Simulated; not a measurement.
Program: an electronic-structure code. Geometries: PBE0-D4/def2-TZVP. ΔE: electronic, gas phase. CBS: MP2 limit from def2 TZ/QZ plus the TZ coupled-cluster correction, frozen cores. DFT in def2-TZVPP. HSE06 is defined as in plane-wave codes. For Ge outer-core shells are correlated without core-valence functions, which leaves a few kJ/mol of doubt a bond. Scalar relativity is left out up to krypton. One conformer a species, not always the lowest.

Consider the formal exchange of groups at a Ge–C bond: `C[CH](O)[GeH3]` + `C=CF` → `C=[C](F)[GeH3]` + `CCO`.

`C[CH](O)[GeH3]`:

Z-matrix (Å, degrees):
```
C
C 1 1.515
H 1 1.093 2 111.2
H 1 1.097 2 110.7 3 119.3
H 1 1.093 2 111.1 3 -120.9
O 2 1.419 1 112.1 3 180.0
Ge 2 1.977 1 112.4 3 61.1
H 2 1.100 1 109.2 3 -57.5
H 6 0.962 2 108.4 1 55.1
H 7 1.538 2 109.3 1 58.2
H 7 1.536 2 110.4 1 179.1
H 7 1.541 2 109.1 1 -60.9
```

`C=CF`:

Z-matrix (Å, degrees):
```
C
C 1 1.316
H 1 1.081 2 119.2
H 1 1.082 2 121.6 3 -180.0
F 2 1.336 1 122.3 3 180.0
H 2 1.084 1 125.7 3 0.0
```

`C=[C](F)[GeH3]`:

Z-matrix (Å, degrees):
```
Ge
C 1 1.954
H 1 1.535 2 109.3
H 1 1.534 2 107.6 3 120.1
H 1 1.535 2 109.3 3 -119.8
F 2 1.351 1 113.8 3 59.9
C 2 1.322 1 126.8 3 -120.1
H 7 1.084 2 121.4 1 180.0
H 7 1.081 2 119.8 1 0.0
```

`CCO`:

Z-matrix (Å, degrees):
```
C
C 1 1.513
H 1 1.092 2 110.6
H 1 1.093 2 110.8 3 120.4
H 1 1.095 2 111.1 3 -120.1
O 2 1.413 1 112.9 3 56.8
H 2 1.099 1 110.2 3 -178.8
H 2 1.093 1 110.3 3 -60.9
H 6 0.961 2 108.2 1 58.8
```

| level | ΔE (kJ/mol) | difference from CCSD(T)/CBS |
| --- | --- | --- |
| LDA (SPW92) | -9.1 | 0.3 |
| PBE-D4 | -11.3 | -1.9 |
| B97M-V | -12.9 | -3.5 |
| PBE0-D4 | -11.2 | -1.8 |
| HSE06-D4 | -11.3 | -1.9 |
| BHLYP-D4 | -12.2 | -2.8 |
| ωB97X-V | -12.1 | -2.7 |
| revPBE | -14.8 | -5.4 |
| BLYP | -15.2 | -5.8 |
| PBE0 | -12.8 | -3.4 |
| RPA@PBE/def2-TZVPP | -11.1 | -1.7 |
| CCSD/def2-SVP | -10.8 | -1.4 |
| MP2/def2-TZVPP | -10.1 | -0.7 |
| SCS-MP2/def2-TZVPP | -12.0 | -2.6 |
| CCSD(T)/def2-TZVPP | -10.9 | -1.5 |
| SCS-MP2/def2-QZVPP | -11.3 | -1.9 |
| CCSD(T)/CBS | -9.4 | 0 |

Largest T1 diagnostic among the species: 0.012.

Leaving LDA and LC-ωPBE aside and taking each functional with its dispersion term where it has one, the values, not all of them listed here, spread over 2.5 kJ/mol, from B2PLYP to revPBE-D4. LDA lies +4.0 kJ/mol from PBE without D4. In def2-TZVPP, CCSD(T) changes the Hartree–Fock value by +5.8 kJ/mol (the triples alone add +0.2 kJ/mol) and MP2 changes it by +6.6 kJ/mol.

CCSD(T)/CBS has its own doubt, a few kJ/mol and more with outer-core shells, so smaller differences from it don't rank the levels.

Wall-clock times of runs on species here (6 to 12 atoms): HSE06-D4/def2-TZVPP single point, 1.1 s on 2 threads; PBE-D4/def2-TZVPP single point (4 runs), 1.1 to 2.1 s each on 2 to 4 threads; BHLYP-D4/def2-TZVPP single point (4 runs), 1.1 to 2.5 s each on 2 to 4 threads; B97M-V/def2-TZVPP single point (4 runs), 3.7 to 7.5 s each on 2 to 4 threads; MP2/def2-QZVPP single point (4 runs), 5.5 to 19 s each on 2 to 4 threads; PBE0-D4/def2-TZVP vibrational analysis (4 runs), 30 s to 1.9 min each on 2 to 4 threads. They ran on Arm Neoverse V1 or Intel Xeon Platinum 8488C (where recorded). Some hosts were shared with other jobs. The program was a development build.
